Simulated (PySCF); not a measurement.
# Correlation energy of Eu (europium, neutral)

[Xe] 4f7 6s1 6p1, high-spin 10P determinant (an excited configuration). Calculation: PySCF 2.14, in def2-SVP with the def2 core potential (28 electrons) (10s6p4d3f1g, 78 functions); a scalar-relativistic core potential. Frozen: 4s2 4p6 4d10; 17 electrons correlated.

| level | correlation energy (mhartree) |
| --- | --- |
| CCSD | -376.24 |
| (T) | -14.36 |
| CCSD(T) | -390.60 |

Diagnostics: T1 = 0.017, D1 = 0.0617, largest double amplitude 0.034.

Problem. Is a single reference adequate?

Solution. Yes, within this model without spin-orbit coupling: T1 lies below 0.03 and no double amplitude reaches 0.07.

The basis was made for the ground configuration and has no added diffuse functions, which can raise the energy of the promoted electron.
